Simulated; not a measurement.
`F[SiH2]O[SiH2]F` + `C[NH][GeH3]` → `C[N]([GeH3])[SiH2]F` + `O[SiH2]F`  (ligand exchange at the Si–O bond)

Program: an electronic-structure code. Geometries: PBE0-D4/def2-TZVP. ΔE: electronic, gas phase. CCSD(T)/CBS is the MP2 limit (def2-TZVPP, def2-QZVPP) plus CCSD(T) − MP2 in def2-TZVPP, frozen cores. Functionals use def2-TZVPP. HSE06 is defined as in plane-wave codes. For Ge outer-core shells are correlated without core-valence functions, which leaves a few kJ/mol of doubt a bond. Scalar relativity is left out up to krypton. Each species was taken in one conformer, which may not be the lowest.

`F[SiH2]O[SiH2]F`:

Z-matrix (Å, degrees):
```
Si
O 1 1.622
F 1 1.593 2 109.2
H 1 1.476 2 108.4 3 117.3
H 1 1.477 2 110.2 3 -118.0
Si 2 1.622 1 153.0 3 46.0
F 6 1.593 2 109.2 1 46.2
H 6 1.476 2 108.4 1 163.6
H 6 1.477 2 110.2 1 -71.8
```

`C[NH][GeH3]`:

Cartesian coordinates in Å:
```
C -0.342 1.354 0.135
N -0.548 -0.027 0.525
Ge 0.570 -1.302 -0.185
H -0.964 2.016 0.744
H -0.554 1.571 -0.922
H 0.699 1.635 0.323
H -1.523 -0.289 0.469
H 0.092 -2.666 0.335
H 1.990 -0.979 0.309
H 0.582 -1.313 -1.734
```

`C[N]([GeH3])[SiH2]F`:

```xyz
13

C    -1.125   -0.578   -0.867
N    -0.019   -0.138   -0.023
Ge    1.165    1.032   -0.826
Si   -0.012   -0.495    1.637
F    -0.953    0.471    2.507
H    -0.758   -0.983   -1.817
H    -1.825    0.234   -1.094
H    -1.691   -1.373   -0.373
H     1.744    0.330   -2.067
H     2.257    1.370    0.196
H     0.414    2.301   -1.271
H    -0.558   -1.858    1.842
H     1.361   -0.313    2.157
```

`O[SiH2]F`:

Z-matrix (Å, degrees):
```
Si
F 1 1.596
O 1 1.630 2 111.0
H 1 1.482 2 106.0 3 121.4
H 1 1.474 2 108.2 3 -116.3
H 3 0.958 1 119.1 2 71.8
```

Question: Is it downhill or uphill in electronic energy at CCSD(T)/CBS, and by how much? (Estimate.)

Answer: The calculation gave: Uphill: ΔE = +10.2 kcal/mol.

Question: What do these levels give: LDA (SPW92), PBE-D4, revPBE-D4, B97M-V, PBE0-D4, ωB97X-V, HSE06, BHLYP, CAM-B3LYP, SCS-MP2/def2-TZVPP, HF/CBS(def2), MP2/CBS(def2)? (Best estimate.)

Answer: The calculation gave: LDA (SPW92) 7.4, PBE-D4 8.4, revPBE-D4 8.1, B97M-V 11.1, PBE0-D4 9.4, ωB97X-V 10.3, HSE06 10.2, BHLYP 13.3, CAM-B3LYP 12.2, SCS-MP2/def2-TZVPP 10.6, HF/CBS(def2) 16.3, MP2/CBS(def2) 9.6 kcal/mol.

Largest T1 diagnostic among the species: 0.012.

Leaving LDA and LC-ωPBE aside and taking each functional with its dispersion term where it has one, the values, not all of them listed here, spread over 4.0 kcal/mol, from revPBE-D4 to BHLYP-D4. LDA lies −1.9 kcal/mol from PBE without D4. At CCSD(T), def2-SVP lies −0.9 kcal/mol from the extrapolated value and def2-TZVPP −0.3 kcal/mol.

Wall-clock times of runs on species here (6 to 13 atoms): revPBE-D4/def2-TZVPP single point (4 runs), 1.1 to 9.5 s each on 2 to 4 threads, plus one NVIDIA H100 GPU for one of the runs; PBE0-D4/def2-TZVPP single point (4 runs), 1.4 to 11 s each on 2 to 4 threads, plus one NVIDIA H100 GPU for one of the runs; CCSD(T)/def2-SVP single point (4 runs), 0.85 to 11 s each on 2 to 4 threads, plus one NVIDIA H100 GPU for one of the runs; LC-wPBE/def2-TZVPP single point, 16 s on one NVIDIA H100 GPU, with 2 threads; PBE0-D4/def2-TZVP relaxation (4 runs), 12 to 38 s each on 2 to 4 threads, plus one NVIDIA H100 GPU for one of the runs; PBE0-D4/def2-TZVP vibrational analysis (4 runs), 38 s to 2.8 min each on 2 to 4 threads, plus one NVIDIA H100 GPU for one of the runs. The processor wasn't recorded. Some GPUs were shared with other jobs. The program was a development build.
